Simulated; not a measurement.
The gradient vanishes at this geometry of C2Si2 (point group C2v).

```xyz
4

Si     0.0106    -0.0183     1.4564
C      0.8779    -0.2698    -0.4759
Si    -0.6832     1.1833    -0.5047
C     -0.2053    -0.8952    -0.4759
```
Charge 0, spin multiplicity 1.

Q: Minimum or saddle, according to B3LYP (VWN5)-D3(BJ)/def2-TZVP, restricted as run?

A: Saddle of order 2, 510i, 449i cm⁻¹. Harmonic wavenumbers (cm⁻¹): 510i, 449i, 358, 399, 549, 1896. The lowest imaginary mode moves mainly C2, C4. Stepping along it and relaxing lowers the energy by 22.5 kcal/mol: the atoms rearrange to a network that is three-dimensional, 4 bonds (2 C with 2 neighbours, 2 Si with 2 neighbours), and the point group is then C2 (first-order saddle, 463i cm⁻¹). Further pushes lead 21.0 kcal/mol lower still, to a minimum (planar, 5 bonds (1 C with 2 neighbours, 1 C with 3 neighbours, 1 Si with 2 neighbours, 1 Si with 3 neighbours) [C]1=C2[Si]=[Si]12; Cs). The finite-difference Hessian keeps the D3 coordination weights fixed. Another start of this set ends 5.81 kcal/mol lower than the final point ([Si]1=C2[Si]=C12; D2h). The multiplicity was held at 1; other spin states were not compared, and one may lie lower.
